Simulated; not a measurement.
Results of a calculation; reference values are marked as such.
All-electron atom: Ga4+ in [Ar] 3d9. Level of theory: scalar-relativistic Kohn-Sham, r2SCAN, spin-unpolarised, spherical densities, finite nucleus; meta-GGA in the generalised Kohn-Sham scheme; Fermi nuclear charge, rms radius 3.9973 fm (a radial shooting solver on a logarithmic mesh with Libxc functionals).

Unscreened Slater integrals over Kohn-Sham orbitals (cm^-1).

F0(3d,3d): 272480
F2(3d,3d): 128330
F4(3d,3d): 80288
F0(3d,3p): 282650
F2(3d,3p): 135040
G1(3d,3p): 165640
G3(3d,3p): 101520
F0(3d,3s): 287190
G2(3d,3s): 126340
F0(3d,2p): 374750
F2(3d,2p): 77346
G1(3d,2p): 59514
G3(3d,2p): 33844
F0(3p,3p): 295870
F2(3p,3p): 148300
F0(3p,3s): 300600
G1(3p,3s): 199150
F0(3p,2p): 401340
F2(3p,2p): 81399
G0(3p,2p): 31408
G2(3p,2p): 33164
F0(3s,3s): 305790
F0(3s,2p): 406840
G1(3s,2p): 33639
F0(2p,2p): 1050900
F2(2p,2p): 496330

Derived for the open shells (J is the average intra-shell exchange parameter used in DFT+U). 3d: Racah B = F2/49 - 5 F4/441 = 1709 cm^-1, C = 35 F4/441 = 6372 cm^-1, C/B = 3.73, F4/F2 = 0.626, J = (F2 + F4)/14 = 14900 cm^-1.

Time and hardware: the calculation behind this needed 0.11 s of wall time on one thread (processor not recorded).
